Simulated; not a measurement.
Species: C$_{2}$H$_{3}$BF, SMILES `C=C[B-]F` (charge -1, multiplicity 3).

Q: Give a relaxed geometry from B3LYP-D3(BJ)/def2-SVPD.

A: This is not unique; one that fits is the end point of this relaxation (other conformers can exist; outside a Z-matrix the atoms follow the SMILES, hydrogens last).
Z-matrix (Å, degrees):
```
C
H 1 1.0995
C 1 1.4060 2 115.50
H 3 1.0941 1 121.47 2 179.99
H 3 1.0950 4 116.50 1 179.99
B 1 1.4914 2 116.41 3 179.99
F 6 1.3927 1 125.43 2 -179.99
```
